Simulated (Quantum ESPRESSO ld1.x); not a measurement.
The actinium ion Ac2+, configuration [Hg] 6p5.5 7s1 7p0.5 (fractional occupations, a model configuration). Method: scalar-relativistic Kohn-Sham, LDA (Slater exchange, VWN5 correlation), spin-polarised, spherical densities, point nucleus; open shells are filled with parallel spins first; computed with ld1.x of Quantum ESPRESSO 7.5.

Radial electron density D(r) = 4 pi r^2 rho(r):

| r (bohr) | D(r) (e/bohr) | spin D(r) |
|---|---|---|
| 0.0007766 | 13.27 | 0.000441 |
| 0.0009113 | 16.52 | 0.000546 |
| 0.001069 | 20.47 | 0.000673 |
| 0.001255 | 25.23 | 0.000824 |
| 0.001473 | 30.93 | 0.00100 |
| 0.001728 | 37.65 | 0.00121 |
| 0.002028 | 45.46 | 0.00144 |
| 0.00238 | 54.38 | 0.00170 |
| 0.002793 | 64.33 | 0.00198 |
| 0.003278 | 75.13 | 0.00227 |
| 0.003846 | 86.43 | 0.00256 |
| 0.004514 | 97.71 | 0.00282 |
| 0.005297 | 108.3 | 0.00304 |
| 0.006216 | 117.2 | 0.00322 |
| 0.007353 | 123.9 | 0.00335 |
| 0.008629 | 127.0 | 0.00348 |
| 0.01013 | 126.6 | 0.00369 |
| 0.01188 | 123.0 | 0.00417 |
| 0.01395 | 117.7 | 0.00513 |
| 0.01636 | 113.2 | 0.00682 |
| 0.0192 | 112.4 | 0.00939 |
| 0.02254 | 117.9 | 0.0127 |
| 0.02645 | 130.4 | 0.0161 |
| 0.03104 | 147.6 | 0.0184 |
| 0.03642 | 164.1 | 0.0180 |
| 0.04274 | 172.8 | 0.0138 |
| 0.05015 | 169.4 | 0.00659 |
| 0.05886 | 155.8 | 0.0000148 |
| 0.06907 | 141.2 | -0.000233 |
| 0.08105 | 136.9 | 0.00963 |
| 0.09512 | 146.7 | 0.0260 |
| 0.1116 | 161.4 | 0.0365 |
| 0.131 | 163.8 | 0.0292 |
| 0.1537 | 145.0 | 0.00868 |
| 0.1804 | 116.2 | -0.000301 |
| 0.2117 | 99.30 | 0.0226 |
| 0.2484 | 104.0 | 0.0600 |
| 0.2915 | 115.5 | 0.0656 |
| 0.3421 | 111.9 | 0.0270 |
| 0.4015 | 88.55 | 0.00152 |
| 0.4711 | 60.50 | 0.0484 |
| 0.5529 | 42.94 | 0.132 |
| 0.6488 | 36.61 | 0.146 |
| 0.7614 | 32.88 | 0.0664 |
| 0.8935 | 26.37 | 0.00972 |
| 1.048 | 18.60 | 0.0971 |
| 1.24 | 12.53 | 0.298 |
| 1.456 | 9.272 | 0.427 |
| 1.708 | 7.044 | 0.415 |
| 2.004 | 4.898 | 0.348 |
| 2.352 | 2.964 | 0.360 |
| 2.76 | 1.649 | 0.467 |
| 3.239 | 0.9743 | 0.562 |
| 3.801 | 0.6460 | 0.538 |
| 4.461 | 0.4151 | 0.395 |
| 5.235 | 0.2199 | 0.217 |
| 6.143 | 0.08807 | 0.0879 |
| 7.209 | 0.02543 | 0.0254 |
| 8.46 | 0.005089 | 0.00509 |
| 9.928 | 0.0006740 | 0.000674 |

D(r) has 4 maxima, at r = 0.00913, 0.0445, 0.124, 0.308 bohr, and minima at 0.0182, 0.0785, 0.220 bohr, inside which lie 1.85, 10.89, 30.13 electrons.

Time and hardware: the calculation behind this took 1.4 s of wall time on one thread (processor not recorded).
